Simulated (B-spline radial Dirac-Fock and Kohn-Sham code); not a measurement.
The computed values come from a B-spline atomic structure program: relaxed Dirac-Fock hole states (ΔSCF) with Breit and QED corrections and a finite nucleus. Free atoms and ions in their tabulated ground configurations, energies from the vacuum level.

Question: Order these levels by binding energy, lowest first.
A. Pm³⁺ 4d5/2
B. At⁴⁺ 5p3/2
C. Hf 4d3/2
D. Pb⁶⁺ 5d
E. No³⁺ 5d5/2
F. Cf⁷⁺ 6p1/2

Answer: D (102.8 eV), F (133.0 eV), A (164.5 eV), B (168.9 eV), E (188.4 eV), C (232.4 eV).
